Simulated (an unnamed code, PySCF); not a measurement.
H$_{2}$BrIn (SMILES [Br][InH2]), singlet, geometry from GFN2-xTB (such geometries of metal compounds can be far from the true shape) (core potentials on In), with bond 3-1 at 2.4 times its length. Base run: CASSCF(4,5)/def2-SVP (PySCF).

The PySCF input:
```python
from pyscf import gto, scf, mcscf
import numpy

mol = gto.Mole()
mol.atom = '''
    In   -0.512845   -0.819044    0.160591
    H     0.036822   -1.926588    1.341689
    H    -3.922449   -1.499440   -2.019461
    Br    0.772174    1.233209   -0.241797
'''
mol.basis = 'def2-svp'
mol.ecp = {'In': 'def2-svp'}
mol.charge = 0
mol.spin = 0
mol.verbose = 4
mol.build()

mf = scf.RHF(mol)
mf.kernel()
mc = mcscf.CASSCF(mf, 5, 4)
mc.fix_spin_(ss=0.0)
mc.kernel()
occ = numpy.linalg.eigvalsh(mc.fcisolver.make_rdm1(mc.ci, mc.ncas, mc.nelecas))[::-1]
ss = mc.fcisolver.spin_square(mc.ci, mc.ncas, mc.nelecas)[0]
print('natural occupations', occ.round(4), ' <S^2>', round(ss, 4))
```

Programs used: unnamed code, PySCF; a row that names a program was run with it.

Each row names what was changed in the base input (with any setting that the change needs).

| change | ΔE vs base (kcal/mol) | natural occupations | <S^2> of the state | outcome |
|---|---|---|---|---|
| base | 0.000 | 1.97 1.24 0.76 0.02 0.01 | 0.00 | converged |
| state_average = 2 states | ? | - | - | converged |
| conv_tol = 1e-5 | 0.001 | 1.97 1.24 0.76 0.02 0.01 | 0.00 | converged |
| start = MP2 natural orbitals | ? | ? | 0.00 | converged |
| code = unnamed; correction = SC-NEVPT2, all electrons | ? | - | - | converged |
| active space = 8 electrons, 6 orbitals | - | - | - | not converged |
| solver = newton | 0.000 | 1.97 1.24 0.76 0.02 0.00 | 0.00 | converged |
| orbitals = fixed (CASCI) | 26.64 | 2.00 1.32 0.68 0.00 0.00 | 0.00 | converged |
| code = unnamed | -0.249 | - | - | converged |
| active space = 4 electrons, 3 orbitals | 12.65 | 2.00 1.24 0.76 | 0.00 | converged |
| fix_spin_ = off | 0.000 | 1.97 1.24 0.76 0.02 0.01 | 0.00 | converged |

**Question.** Some entries are withheld; supply them.

**Answer.** 
- state_average = 2 states, ΔE vs base (kcal/mol): 2.28
- start = MP2 natural orbitals, ΔE vs base (kcal/mol): 5.83
- start = MP2 natural orbitals, natural occupations: 1.98 1.24 0.76 0.01 0.00
- code = unnamed; correction = SC-NEVPT2, all electrons, ΔE vs base (kcal/mol): -208.0

Active orbitals are taken around the Fermi level unless the row says otherwise; CASSCF can end in different local minima, and two programs can end on different orbitals. State-averaged rows give the lowest state.
